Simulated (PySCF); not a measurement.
Here is a job for PySCF.
```python
from pyscf import gto, scf, mp

mol = gto.Mole()
mol.atom = '''
    C     0.00115726    0.01003220    0.11038988
    C     0.01388675    0.12038277    1.32463807
    C    -0.01295680   -0.11232118   -1.23593195
    H     0.02483153    0.21526197    2.36864642
    H     0.90225786   -0.24555186   -1.78366465
    H    -0.93961264   -0.07827287   -1.77955781
'''
mol.basis = '3-21g'
mol.spin = 1
mol.verbose = 5
mol.build()

mf = scf.UHF(mol)
mf.kernel()

pt = mp.MP2(mf)
pt.kernel()
print('E(MP2) = %.10f' % pt.e_tot)
```

Problem. Estimate the total energy that MP2/3-21G (PySCF) returns for this input.

Solution. -114.8441 Eh

Problem. Predict the SCF-reference HOMO energy from MP2/3-21G.

Solution. -9.63 eV

Problem. What SCF-reference dipole moment does MP2/3-21G give?

Solution. 0.12 D

Problem. What is the computed SCF-reference Mulliken (on the basis functions themselves) charges in atom order (MP2/3-21G)?

Solution. C1 -0.15, C2 -0.34, C3 -0.33, H4 0.34, H5 0.24, H6 0.24

These values belong to the state on which the SCF converged, which isn't shown to be the lowest.
